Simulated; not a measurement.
PBE against PBE0 for Al2H4O2 (SMILES [OH][AlH][O][AlH2]), multiplicity 1. Each level is taken at its own relaxed geometries (where no basis is named, def2-TZVP; correlated levels with the program's default frozen cores; DFT functionals carry a dispersion term only where D3 is named).

The structure compared is the lowest at PBE0 among those that both levels reach and that pass the checks made (modes over 15 cm⁻¹, clear bonding, no singlet with degenerate open orbitals and, where defined, T1 under 0.022 for singlets or 0.03 for open shells and <S²> within 0.1 of the pure value). Its geometry at PBE0:

```xyz
8

O     -2.5599     0.1707     0.1133
Al    -1.1228    -0.5553     0.6313
O      0.3767    -0.0821     0.0366
Al     1.9249     0.3100    -0.4896
H     -2.6090     0.8749    -0.5302
H     -1.2447    -1.6992     1.6983
H      2.5112    -0.4538    -1.7456
H      2.7236     1.4349     0.2857
```
Charge 0, spin multiplicity 1.

```json
[
 {"quantity": "[OH][AlH][O][AlH2] (Cs) above [OH][AlH][O][AlH2] (Cs) [another conformation, H–O–Al–O torsions 180° against 0°] (kcal/mol)", "PBE": "0.3", "PBE0": "0.2", "MP2": "0.2", "PBE − PBE0": "+0.1"},
 {"quantity": "mean Al–H bond (Å)", "PBE": "1.587", "PBE0": "1.578", "MP2": "1.571", "PBE − PBE0": "+0.009"},
 {"quantity": "mean O–Al bond (Å)", "PBE": "1.702", "PBE0": "1.685", "MP2": "1.695", "PBE − PBE0": "+0.017"},
 {"quantity": "mean O–H bond (Å)", "PBE": "0.967", "PBE0": "0.955", "MP2": "0.960", "PBE − PBE0": "+0.012"},
 {"quantity": "highest mode (cm⁻¹)", "PBE": "3800", "PBE0": "3967", "MP2": "3921", "PBE − PBE0": "-167"},
 {"quantity": "harmonic zero-point energy (kcal/mol)", "PBE": "23.42", "PBE0": "24.21", "MP2": "24.49", "PBE − PBE0": "-0.80"}
]
```

Energy differences are electronic, without zero-point terms. The ab initio and DFT runs are restricted. MP2 started from a stationary point reached with PBE0/def2-TZVP. Only some starts were tried; other isomers or loose complexes may lie lower. Modes are matched by rank, not by symmetry. 

PBE0 is itself an approximate functional, so these are differences between two approximations. Differences are taken before rounding.
Bonds are judged by distance (1.2 times the sum of covalent radii, 1.32 for bridging hydrogen, 1.5 where pieces are held stiffly; atoms across a flat four-ring of two O, N, S or halogen bridges, and doubly bridged s-block atoms, are not joined).
